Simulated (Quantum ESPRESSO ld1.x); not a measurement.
Results of a calculation; reference values are marked as such.
All-electron atom: F2+ in [He] 2s2 2p3 (the NIST ground configuration).

Level of theory: Dirac Kohn-Sham, revPBE, spin-unpolarised, spherical densities, point nucleus; open shells are shared between the two j in proportion to 2j + 1; speed of light set to 102.777 atomic units (0.75 times the physical value, a model run) (ld1.x of Quantum ESPRESSO 7.5).

Energy parts (eV):
| part | energy |
|---|---|
| total | -2660.3 |
| kinetic | 2664.2 |
| electron-nucleus | -6099.0 |
| Hartree | 1023.9 |
| exchange-correlation | -249.5 |

Orbitals (lengths in bohr, moments of r in powers of bohr; r(max) is where P^2 peaks; r(90%) holds 90 % of the orbital's charge):
| orbital | occ. | eigenvalue (eV) | <r> | r(max) | r(90%) | <1/r> |
|---|---|---|---|---|---|---|
| 1s1/2 | 2 | -711.100 | 0.1759 | 0.114 | 0.315 | 8.654 |
| 2s1/2 | 2 | -68.1340 | 0.9160 | 0.734 | 1.44 | 1.589 |
| 2p1/2 | 1 | -49.0341 | 0.8949 | 0.651 | 1.50 | 1.476 |
| 2p3/2 | 2 | -48.8801 | 0.8973 | 0.656 | 1.50 | 1.471 |

The highest occupied level is 2p3/2 at -48.880 eV. The density falls to 0.001 e/bohr^3 at r = 2.47 bohr.

Time and hardware: the calculation behind this needed 0.97 s (wall time) on one thread (processor not recorded).
